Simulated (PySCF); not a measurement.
HOMO–LUMO gap of the Kohn–Sham levels of molecules with a metal or metalloid centre, at PBE and at B3LYP.

Values in eV, from PySCF. Where two bases are given, the first is that of PBE. B3LYP is a level with its own limits.

```tsv
system	basis	PBE	B3LYP	PBE − B3LYP
Si(All)(OH)(OMe)2 singlet	def2-SVP	5.29	7.07	-1.78
[OH][Al]([OH])[O][SiH](F)F singlet	def2-TZVP	5.95	7.92	-1.97
Si(H)(OH)2(OSiH3) singlet	def2-TZVP	6.61	8.54	-1.92
F[SiH](F)/C=C/[SiH3] singlet	def2-TZVP	4.90	6.57	-1.67
Al2(mu-F)2(F)4 singlet	def2-TZVP	7.58	9.93	-2.36
Mo(O)3 singlet	def2-TZVP	1.96	3.66	-1.70
Ge(H)4 singlet	def2-TZVP	8.48	10.10	-1.62
Si(H)(I)2(Me) singlet	def2-TZVP	4.30	5.74	-1.44
In(H)(SeH)2 singlet	def2-TZVP	3.66	4.97	-1.31
[CH3][Ge]([CH3])([CH3])[CH2][Al]([OH])[OH] singlet	def2-SVP	5.46	6.98	-1.53
Be(H)(OMe) singlet	def2-TZVP	6.76	8.39	-1.62
Ge(F)(Et)(Vi)2 singlet	def2-SVP	5.03	6.79	-1.77
Ge(H)2(Me)2 singlet	def2-TZVP	7.57	9.03	-1.46
In(H)2(OH)(MeCN) singlet	def2-TZVP	3.88	5.88	-2.00
B(F)(GeH3)(Me) singlet	def2-TZVP	4.52	6.35	-1.83
germylsilane singlet	def2-TZVP	6.65	8.11	-1.46
In(F)2(GeH3) singlet	def2-TZVP	4.62	6.21	-1.59
Si(Me)2(OH)(OMe) singlet	def2-TZVP	6.18	7.86	-1.68
Mg(OMe)(SiMe3) singlet	def2-SVP	4.44	5.70	-1.26
Si(H)(F)(Br)(NH2) singlet	def2-TZVP	6.26	8.13	-1.88
Te(OMe)(NH2) singlet	def2-TZVP	2.94	4.47	-1.53
Sn(Vi)(OH)(OMe)2 singlet	def2-SVP	3.81	5.87	-2.06
Ga(Et)(OH)2 singlet	def2-TZVP	5.59	7.28	-1.70
Ge(Cl)3(nPr) singlet	def2-TZVP	5.22	6.93	-1.71
```

The mean difference from B3LYP is -1.70 eV (median -1.69) and the mean absolute one 1.70 eV (median 1.69); PBE lies above in 0 and below in 24 of 24 cases. It is closest for Mg(OMe)(SiMe3) singlet (-1.26), In(H)(SeH)2 singlet (-1.31), Si(H)(I)2(Me) singlet (-1.44) and furthest off for Al2(mu-F)2(F)4 singlet (-2.36), Sn(Vi)(OH)(OMe)2 singlet (-2.06), In(H)2(OH)(MeCN) singlet (-2.00).
